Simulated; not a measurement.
CH₈GaNSi (`C[N]([SiH3])[GaH2]`), 12 atoms. Charge 0, multiplicity 1. Correlated methods include outer-core shells of Ga, which these sets cover unevenly. Scalar relativity is left out up to krypton. All runs use 4 threads of an Arm Neoverse V2 on a shared host. Correlated methods freeze the cores.

Q: Give the basis size and wall time and peak host memory of each of these runs. RKS ωB97M-V/def2-QZVPP energy; RHF-CCSD(T)/def2-SVP energy; RHF-CCSD(T)/def2-TZVPP energy; RKS PBE0-D4/def2-QZVPP energy; direct RPA on PBE orbitals/def2-TZVPP energy; RKS revPBE-D4/def2-TZVPP energy; RKS ωB97M-V/def2-SVP energy; RHF-MP2/def2-QZVPP energy; RKS ωB97X-V/def2-TZVPP energy; RKS PBE0-D4/def2-SVP energy; RKS PBE0-D4/def2-TZVP relaxation (8 steps); RKS PBE0-D4/def2-TZVP frequencies. (Estimate.)

A: The calculation gave: Other jobs shared the machine, so times are rough.

| level | job | functions | wall time | peak host memory (GiB) |
| --- | --- | --- | --- | --- |
| RKS PBE0-D4/def2-SVP | energy | 118 | 1.7 s | 0.26 |
| RKS revPBE-D4/def2-TZVPP | energy | 264 | 2.3 s | 0.38 |
| RKS ωB97M-V/def2-SVP | energy | 118 | 6 s | 0.41 |
| direct RPA on PBE orbitals/def2-TZVPP | energy | 264 | 8 s | 0.72 |
| RHF-CCSD(T)/def2-SVP | energy | 118 | 8 s | 0.61 |
| RKS ωB97X-V/def2-TZVPP | energy | 264 | 11 s | 0.94 |
| RKS PBE0-D4/def2-QZVPP | energy | 513 | 16 s | 2.2 |
| RKS ωB97M-V/def2-QZVPP | energy | 513 | 29 s | 2.6 |
| RKS PBE0-D4/def2-TZVP | relaxation (8 steps) | 195 | 30 s | 0.58 |
| RHF-MP2/def2-QZVPP | energy | 513 | 39 s | 3.6 |
| RKS PBE0-D4/def2-TZVP | frequencies | 195 | 2.7 min | 0.57 |
| RHF-CCSD(T)/def2-TZVPP | energy | 264 | 3.5 min | 6.3 |
